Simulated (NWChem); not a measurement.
```json
[
 {"": "A", "SMILES": "[NH2][Sn]([OH])([OH])[OH]", "formula": "SnNH5O3", "geometry optimised at": "PBE0/def2-SVP"},
 {"": "B", "SMILES": "[CdH][SiH3]", "formula": "CdSiH4", "geometry optimised at": "PBE0/def2-SVP"},
 {"": "C", "SMILES": "[F][ZnH]", "formula": "ZnHF", "geometry optimised at": "PBE0/def2-SVP"},
 {"": "D", "SMILES": "C[Te][GeH3]", "formula": "CH6GeTe", "geometry optimised at": "PBE-D3(BJ)/def2-SVP"}
]
```

Problem. Rank by dipole moment, lowest first, as NWChem gives it at LC-BLYP (range parameter 0.33 per bohr)/def2-SVP; def2 core potentials past Kr. Flexible species stand in one conformer each, which need not be the lowest.

Solution. B (0.30 D), A (0.73 D), D (1.02 D), C (1.90 D)
